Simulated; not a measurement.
Program: an electronic-structure code. Geometries: PBE0-D4/def2-TZVP. ΔE: electronic, gas phase. CBS: MP2 limit from def2 TZ/QZ plus the TZ coupled-cluster correction, frozen cores. DFT in def2-TZVPP. B3LYP here is the variant with VWN-RPA as its local correlation; programs differ in this. Elements past krypton have def2 core potentials. For Te outer-core shells are correlated without core-valence functions, which leaves a few kJ/mol of doubt a bond. One conformer a species, not always the lowest.

Reaction (substitution at a C–Si bond): `OC(F)[SiH2]S` + H₂Te → `OC(F)[TeH]` + `[SiH3]S`

```
             level  ΔE (kJ/mol)  difference from CCSD(T)/CBS
            PBE-D4         25.5                          1.4
         r2SCAN-D4         25.7                          1.6
           PBE0-D4         28.1                          4.0
          B3LYP-D4         26.1                          2.0
            B2PLYP         24.0                         -0.1
               PBE         23.3                         -0.8
              PBE0         26.0                          1.9
     HF/def2-QZVPP         24.7                          0.6
SCS-MP2/def2-QZVPP         21.0                         -3.1
      HF/CBS(def2)         24.6                          0.5
       CCSD(T)/CBS         24.1                            0
```

Largest T1 diagnostic among the species: 0.012.

The D4 term adds +3.1 kJ/mol with B3LYP and +2.0 kJ/mol with PBE0; it sums over pairs of atoms, weighted by their polarisabilities, and B3LYP, whose exchange is more repulsive, gets the larger term.

CCSD(T)/CBS has its own doubt, a few kJ/mol and more with outer-core shells, so smaller differences from it don't rank the levels.

Wall times of runs on species here (3 to 10 atoms): PBE-D4/def2-TZVPP single point (4 runs), 0.3 to 2 s each on 2 to 4 threads; CCSD(T)/def2-QZVPP single point, 3 s on 2 threads; MP2/def2-QZVPP single point (3 runs), 5.5 to 17 s each on 2 to 4 threads; CCSD(T)/def2-TZVPP single point (4 runs), 0.75 s to 2.1 min each on 2 to 4 threads. They ran on AMD EPYC 9R14 or Arm Neoverse V2 (where recorded). Some hosts were shared, so the times are rough. The program was a development build.
